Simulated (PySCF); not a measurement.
C4H5, doublet (typed; the unrestricted solution is spin-contaminated), at a GFN2-xTB geometry; DF-MP2/cc-pVDZ in PySCF.

A correct input:

The PySCF input:
```python
from pyscf import gto, scf, mp

mol = gto.Mole()
mol.atom = '''
    C    -0.022051   -0.684734    0.841151
    C    -0.008266    0.634910    0.883504
    C     0.002013   -0.841773   -0.653042
    C     0.018743    0.708253   -0.634532
    H    -0.012904    1.395506    1.636918
    H    -0.886901   -1.293610   -1.086114
    H     0.895190   -1.313212   -1.055354
    H     0.928429    1.145819   -1.043477
    H    -0.866448    1.165562   -1.074458
'''
mol.basis = 'cc-pvdz'
mol.charge = 0
mol.spin = 1
mol.verbose = 4
mol.build()

mf = scf.UHF(mol)
mf = mf.density_fit(auxbasis='def2-universal-jkfit')
mf.kernel()

pt = mp.MP2(mf, frozen=4)
pt.kernel()
print('E(MP2) = %.10f' % pt.e_tot)
```

It converges to -154.76504 Eh.

Edit:
```diff
-pt = mp.MP2(mf, frozen=4)
+pt = mp.MP2(mf)
 pt.kernel()
+pt.frozen = 4
 print('E(MP2) = %.10f' % pt.e_tot)
```

Task: Predict the outcome of the edited job.

Result: frozen was set behind kernel(). The run ends without an error, but with the wrong result: -154.77484 Eh against -154.76504 Eh for the correct input (-6.15 kcal/mol). Signs: MP2 correlation energy -0.5092 Eh in place of -0.4994 Eh.

Edit:
```diff
-pt = mp.MP2(mf, frozen=4)
+pt = mf.MP2(frozen=4)
 pt.kernel()
```

Task: What happens when this is run?

Result: frozen was passed through mf.MP2(...) on a density-fitted mean field. The run ends without an error, but with the wrong result: -154.77484 Eh against -154.76504 Eh for the correct input (-6.15 kcal/mol). Signs: MP2 correlation energy -0.5092 Eh in place of -0.4994 Eh.

Edit:
```diff
-pt = mp.MP2(mf, frozen=4)
+pt = mp.MP2(mf, frozen=[1, 2, 3, 4])
 pt.kernel()
```

Task: What does the program do after this edit?

Result: The frozen orbitals were listed from 1, but PySCF counts from 0. The run ends without an error, but with the wrong result: -154.71088 Eh against -154.76504 Eh for the correct input (33.99 kcal/mol). Signs: MP2 correlation energy -0.4452 Eh in place of -0.4994 Eh.

Edit:
```diff
 pt.kernel()
-print('E(MP2) = %.10f' % pt.e_tot)
+print('E(MP2) = %.10f' % pt.e_corr)
```

Task: What happens when this is run?

Result: pt.e_corr was printed as the total energy. The run ends without an error and prints the correlation energy, -0.49939 Eh, under the name of the total, which is -154.76504 Eh.
